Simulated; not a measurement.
The numbers below are computed, except where a source is named.
Fr+, 86 electrons, occupied as [Rn].

Level of theory: Dirac Kohn-Sham, PBE, spin-unpolarised, spherical densities, finite nucleus; Fermi nuclear charge, rms radius 5.6951 fm (a radial shooting solver on a logarithmic mesh with Libxc functionals).

Energy parts (eV):
total: -661733.07
kinetic: 787770.12
electron-nucleus: -1688182.57
Hartree: 250454.83
exchange-correlation: -11775.45

Orbitals (lengths in bohr, moments of r in powers of bohr; r(max) is where P^2 peaks; r(90%) holds 90 % of the orbital's charge):
orbital  occ.  eigenvalue (eV)  r(90%)    r(max)   <1/r>       <r^4>  small-component weight
1s1/2       2        -101105.9  0.0273  0.008954   111.3   2.628e-07                1.12e-01
2s1/2       2        -18483.38  0.0969   0.05277   27.82  0.00003665                2.61e-02
2p1/2       2        -17801.96  0.0843   0.03816   27.79  0.00002126                2.62e-02
2p3/2       4        -14893.21  0.0970   0.04646   21.36  0.00003694                2.26e-02
3s1/2       2        -4562.416   0.236    0.1486   10.17    0.001311                8.87e-03
3p1/2       2        -4250.513   0.227    0.1380   10.09    0.001122                8.83e-03
3p3/2       4        -3590.518   0.251    0.1546   8.398    0.001681                7.78e-03
3d3/2       4        -3082.026   0.226    0.1195   8.300    0.001082                7.67e-03
3d5/2       6        -2944.473   0.233    0.1239   7.941    0.001218                7.40e-03
4s1/2       2        -1107.455   0.502    0.3322   4.345     0.02757                3.14e-03
4p1/2       2        -968.9347   0.507    0.3288   4.237     0.02852                3.04e-03
4p3/2       4        -801.9833   0.557    0.3617   3.654     0.04155                2.64e-03
4d3/2       4        -577.3155   0.572    0.3509   3.467     0.04555                2.43e-03
4d5/2       6        -546.2472   0.587    0.3606   3.341     0.05074                2.33e-03
4f5/2       6        -252.5764   0.618    0.3122   3.043     0.06264                1.98e-03
4f7/2       8        -244.9575   0.626    0.3165   2.996     0.06618                1.94e-03
5s1/2       2        -225.7928    1.06    0.7053   1.873      0.5632                9.31e-04
5p1/2       2        -174.8757    1.13    0.7314   1.758      0.7095                8.42e-04
5p3/2       4        -139.1227    1.25    0.8045   1.545       1.059                7.10e-04
5d3/2       4         -65.5020    1.50    0.8933   1.300       2.185                5.23e-04
5d5/2       6         -60.5383    1.55    0.9193   1.254       2.493                4.94e-04
6s1/2       2         -33.4827    2.53     1.583  0.7420       17.96                1.92e-04
6p1/2       2         -20.7862    2.98     1.779  0.6336       34.35                1.41e-04
6p3/2       4         -16.1770    3.40     2.004  0.5489       57.92                1.08e-04
6d3/2       0          -4.1831    6.31     3.191  0.3092       676.7                3.22e-05
7s1/2       0          -5.9367    6.71     4.161  0.2682       874.6                2.76e-05

The highest occupied level is 6p3/2 at -16.177 eV. For comparison, the ionisation energy in NIST's Atomic Spectra Database is 22 eV (semi-empirical). In exact Kohn-Sham theory the highest level is minus the ionisation energy, but local and semilocal functionals leave it too shallow, through self-interaction and a potential that decays too fast; potentials with the right tail come closer. Summed over all electrons, <r^2> = 65.38 bohr^2, which gives a Langevin (diamagnetic) susceptibility term of -51.8 x 10^-6 cm^3/mol. The density falls to 0.001 e/bohr^3 at r = 4.22 bohr. The electron density at the nucleus is 4.087e+06 e/bohr^3.

Cost: the calculation behind this took 0.15 s (wall time) on one thread (processor not recorded).
